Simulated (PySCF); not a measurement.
At+ (astatine, charge +1): MN15 calculation

Configuration: [Xe] 4f14 5d10 6s2 6p3 6d1, high-spin 5D determinant (an excited configuration). All numbers are calculated (PySCF 2.14, scalar relativity by spin-free X2C-1e, in aug-cc-pwCVTZ-DK3 (11s10p8d5f1g, 125 functions)).

- Total energy: -22885.91 hartree
- One-electron energy: -31169.60 hartree
- Hartree (Coulomb) energy: 8720.41 hartree
- Exchange-correlation energy: -436.72 hartree
- ⟨S²⟩: 6.0015
- ⟨L²⟩: 6.007
- Sum of ⟨r⟩: 49.30 bohr
- Sum of ⟨r²⟩: 71.98 bohr²
- Traceless quadrupole moment −½Σ⟨3z² − r²⟩ along its main axis: 4.80 e·bohr²
- Langevin diamagnetic susceptibility: -57.0 ×10⁻⁶ cm³/mol
- Time after the integrals: about 19 core-seconds

```json
{"shell": "1s α", "electrons": "1", "mean orbital energy (eV)": "-95715.1", "spread (eV)": "0", "rms radius, mean of both spins (bohr)": "0.0172"}
{"shell": "1s β", "electrons": "1", "mean orbital energy (eV)": "-95715.1", "spread (eV)": "0", "rms radius, mean of both spins (bohr)": "0.0172"}
{"shell": "2s α", "electrons": "1", "mean orbital energy (eV)": "-17251.6", "spread (eV)": "0", "rms radius, mean of both spins (bohr)": "0.0694"}
{"shell": "2s β", "electrons": "1", "mean orbital energy (eV)": "-17251.4", "spread (eV)": "0", "rms radius, mean of both spins (bohr)": "0.0694"}
{"shell": "2p α", "electrons": "3", "mean orbital energy (eV)": "-14806.2", "spread (eV)": "0.029", "rms radius, mean of both spins (bohr)": "0.0643"}
{"shell": "2p β", "electrons": "3", "mean orbital energy (eV)": "-14806.1", "spread (eV)": "0.021", "rms radius, mean of both spins (bohr)": "0.0643"}
{"shell": "3s α", "electrons": "1", "mean orbital energy (eV)": "-4192.3", "spread (eV)": "0", "rms radius, mean of both spins (bohr)": "0.178"}
{"shell": "3s β", "electrons": "1", "mean orbital energy (eV)": "-4192.3", "spread (eV)": "0", "rms radius, mean of both spins (bohr)": "0.178"}
{"shell": "3p α", "electrons": "3", "mean orbital energy (eV)": "-3505.2", "spread (eV)": "0.020", "rms radius, mean of both spins (bohr)": "0.181"}
{"shell": "3p β", "electrons": "3", "mean orbital energy (eV)": "-3505.2", "spread (eV)": "0.031", "rms radius, mean of both spins (bohr)": "0.181"}
{"shell": "3d β", "electrons": "5", "mean orbital energy (eV)": "-2787.4", "spread (eV)": "0.035", "rms radius, mean of both spins (bohr)": "0.165"}
{"shell": "3d α", "electrons": "5", "mean orbital energy (eV)": "-2787.4", "spread (eV)": "0.036", "rms radius, mean of both spins (bohr)": "0.165"}
{"shell": "4s β", "electrons": "1", "mean orbital energy (eV)": "-983.28", "spread (eV)": "0", "rms radius, mean of both spins (bohr)": "0.389"}
{"shell": "4s α", "electrons": "1", "mean orbital energy (eV)": "-983.27", "spread (eV)": "0", "rms radius, mean of both spins (bohr)": "0.389"}
{"shell": "4p α", "electrons": "3", "mean orbital energy (eV)": "-758.98", "spread (eV)": "0.059", "rms radius, mean of both spins (bohr)": "0.416"}
{"shell": "4p β", "electrons": "3", "mean orbital energy (eV)": "-758.91", "spread (eV)": "0.059", "rms radius, mean of both spins (bohr)": "0.416"}
{"shell": "4d α", "electrons": "5", "mean orbital energy (eV)": "-497.62", "spread (eV)": "0.057", "rms radius, mean of both spins (bohr)": "0.439"}
{"shell": "4d β", "electrons": "5", "mean orbital energy (eV)": "-497.60", "spread (eV)": "0.071", "rms radius, mean of both spins (bohr)": "0.439"}
{"shell": "4f α", "electrons": "7", "mean orbital energy (eV)": "-211.37", "spread (eV)": "0.058", "rms radius, mean of both spins (bohr)": "0.456"}
{"shell": "4f β", "electrons": "7", "mean orbital energy (eV)": "-211.37", "spread (eV)": "0.063", "rms radius, mean of both spins (bohr)": "0.456"}
{"shell": "5s α", "electrons": "1", "mean orbital energy (eV)": "-202.42", "spread (eV)": "0", "rms radius, mean of both spins (bohr)": "0.834"}
{"shell": "5s β", "electrons": "1", "mean orbital energy (eV)": "-202.31", "spread (eV)": "0", "rms radius, mean of both spins (bohr)": "0.834"}
{"shell": "5p α", "electrons": "3", "mean orbital energy (eV)": "-133.42", "spread (eV)": "0.116", "rms radius, mean of both spins (bohr)": "0.948"}
{"shell": "5p β", "electrons": "3", "mean orbital energy (eV)": "-133.18", "spread (eV)": "0.120", "rms radius, mean of both spins (bohr)": "0.948"}
{"shell": "5d α", "electrons": "5", "mean orbital energy (eV)": "-54.470", "spread (eV)": "0.111", "rms radius, mean of both spins (bohr)": "1.20"}
{"shell": "5d β", "electrons": "5", "mean orbital energy (eV)": "-53.957", "spread (eV)": "0.187", "rms radius, mean of both spins (bohr)": "1.20"}
{"shell": "6s α", "electrons": "1", "mean orbital energy (eV)": "-34.395", "spread (eV)": "0", "rms radius, mean of both spins (bohr)": "2.01"}
{"shell": "6s β", "electrons": "1", "mean orbital energy (eV)": "-30.983", "spread (eV)": "0", "rms radius, mean of both spins (bohr)": "2.01"}
{"shell": "6p α", "electrons": "3", "mean orbital energy (eV)": "-19.551", "spread (eV)": "0.160", "rms radius, mean of both spins (bohr)": "2.51"}
{"shell": "6d α", "electrons": "1", "mean orbital energy (eV)": "-6.269", "spread (eV)": "0", "rms radius, mean of both spins (bohr)": "4.13"}
```

Spin-orbit coupling is strong in this species (close to jj coupling), so the high-spin LS determinant is a model state, not a physical level. The outer electron is Rydberg-like, and this basis confines it to a smaller radius and binds it less than a complete one would.

Densities and radii are taken from the X2C orbitals without a picture-change correction, which distorts them close to the nucleus.
